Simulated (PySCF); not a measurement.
B(Me)(Et)(OH), SMILES CB(CC)O (PBE0/def2-SVP optimised geometry):

```
14

B     -0.716    -0.463     0.000
C     -1.573     0.865     0.000
H     -1.388     1.430    -0.930
H     -1.256     1.532     0.819
H     -2.661     0.711     0.089
C      0.865    -0.463     0.000
C      1.565     0.778    -0.543
H      1.219    -1.375    -0.512
H      1.152    -0.617     1.060
H      1.261     1.689    -0.002
H      1.330     0.945    -1.607
H      2.661     0.706    -0.463
O     -1.308    -1.689     0.028
H     -2.269    -1.636     0.067
```

Calculation: PBE0/def2-TZVP run with PySCF.

Question: What are the frontier orbital energies and the dipole moment?

Answer: HOMO-2 -9.65 eV, HOMO-1 -9.21 eV, HOMO -8.04 eV, LUMO 0.59 eV, LUMO+1 0.79 eV; dipole moment 1.36 D.

On the same geometry PBE/def2-TZVP in PySCF gives HOMO-2 -8.07 eV, HOMO-1 -7.76 eV, HOMO -6.65 eV, LUMO -0.39 eV, LUMO+1 -0.05 eV; dipole moment 1.31 D.

Meta-Löwdin charges at PBE0/def2-TZVP: B1 0.35, C2 -0.49, H3 0.14, H4 0.13, H5 0.11, C6 -0.33, C7 -0.33, H8 0.12, H9 0.13, H10 0.11, H11 0.10, H12 0.11, O13 -0.50, H14 0.35.
